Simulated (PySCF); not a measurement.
**`C#C[C@H]1C=C(F)[C@@H]1Br`, C6H4BrF**

Geometry:
```
atom   x (Å)   y (Å)   z (Å)
  C1   2.535   0.876   0.248
  C2   1.485   0.468  -0.157
  C3   0.208  -0.017  -0.618
  C4  -0.232  -1.366  -0.070
  C5  -1.295  -0.844   0.530
  F6  -2.283  -1.338   1.267
  C7  -1.034   0.570   0.130
 Br8  -2.371   1.411  -1.022
  H9   3.462   1.234   0.584
 H10   0.138   0.071  -1.705
 H11   0.203  -2.342  -0.142
 H12  -0.816   1.275   0.930
```

Method: TDDFT CAM-B3LYP/aug-cc-pVDZ circular dichroism and optical rotation, one conformer, gas phase in PySCF. Geometry: GFN2-xTB.

The calculation is non-relativistic, which matters for the atoms heavier than Zn.

Question: Assign R or S to each stereocentre.

Answer: C3 R, C7 R.

Question: Which excitations and rotatory strengths does the calculation give?

Answer: Rotatory strengths R in 10⁻⁴⁰ esu² cm², velocity form and length form (origin at the centre of mass); f in length form.
| state | E (eV) | λ (nm) | f | R (velocity) | R (length) | main |
| --- | --- | --- | --- | --- | --- | --- |
| 1 | 5.83 | 213 | 0.007 | +8.9 | +9.2 | HOMO−1→LUMO 0.76, HOMO−4→LUMO 0.10 |
| 2 | 5.88 | 211 | 0.005 | +8.8 | +9.2 | HOMO−2→LUMO 0.52, HOMO−3→LUMO 0.21 |
| 3 | 6.31 | 196 | 0.090 | +87.4 | +87.8 | HOMO→LUMO 0.41, HOMO−3→LUMO 0.19 |
| 4 | 6.41 | 193 | 0.103 | +61.6 | +62.3 | HOMO→LUMO 0.32, HOMO−2→LUMO 0.19 |
| 5 | 6.63 | 187 | 0.004 | -10.9 | -10.9 | HOMO→LUMO+6 0.14, HOMO−1→LUMO+6 0.09 |
| 6 | 6.71 | 185 | 0.018 | -15.2 | -15.5 | HOMO−4→LUMO 0.19, HOMO−1→LUMO+7 0.13 |
| 7 | 6.99 | 177 | 0.020 | +3.6 | +3.8 | HOMO→LUMO+1 0.61 |
| 8 | 7.07 | 175 | 0.021 | -45.4 | -46.0 | HOMO−1→LUMO+1 0.37 |

Among the states computed, the strongest CD band (largest |R|) is state 3. The largest dissymmetry factor in size, g = 4R/(D+G), with D and G the electric and magnetic dipole strengths, is -0.028 for state 5 (velocity form, f = 0.004), among bands with |R| over 0.5. The mirror image has the same energies and oscillator strengths and all R with the opposite sign.

The PySCF run behind this (12 atoms in its input) took 2.2 min (wall time) on one thread of Arm Neoverse V1, with a peak memory of 1.2 GiB. The host was shared, so the time is rough.
